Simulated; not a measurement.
The gradient vanishes at this geometry of ammonium.

```xyz
5

N      0.0000     0.0000     0.0000
H     -0.6844    -0.2167    -0.7399
H      0.1178     1.0217     0.0707
H     -0.3389    -0.3700     0.9006
H      0.9055    -0.4351    -0.2313
```
Charge +1, spin multiplicity 1.

Problem. Minimum or saddle, according to frozen-core full CI/6-31G*, restricted as run?

Solution. Minimum. Modes (cm⁻¹): 1544, 1544, 1544, 1767, 1767, 3365, 3502, 3502, 3502. Full CI is exact only within this basis and frozen core, and gives the lowest state of the symmetry of its starting determinant.
